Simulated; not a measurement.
Task: Isoelectronic series with 54 electrons, all held in the configuration [Xe], which need not be the ground one along the series. Method: scalar-relativistic Kohn-Sham, SCAN, spin-polarised, spherical densities, finite nucleus; meta-GGA in the generalised Kohn-Sham scheme; Fermi nuclear charge, rms radius of each element as measured or else 0.836 A^(1/3) + 0.57 fm; computed with a radial shooting solver on a logarithmic mesh with Libxc functionals. Total energies (hartree) and orbital eigenvalues (eV):

ion,E (hartree),5p,5s
Xe,-7448.49466,-8.5761,-20.4910
Sm8+,-10410.8032,-135.6973,-163.2350
Yb16+,-13953.4973,-346.4998,-393.7755
Pt24+,-18113.7079,-635.2295,-709.0538
Rn32+,-22941.5100,-1001.780,-1112.589
Pu40+,-28504.9367,-1447.541,-1610.998
Ds56+,-42254.3639,-2586.183,-2936.953
Og64+,-50768.1328,-3285.374,-3800.459

Estimate the row of No48+.

Result: E (hartree) -34899.1586; 5p -1974.722; 5s -2214.318.

Time and hardware: 9 timed runs behind this took 0.2 to 0.23 s of wall time each (median 0.22 s), on one thread (processor not recorded).
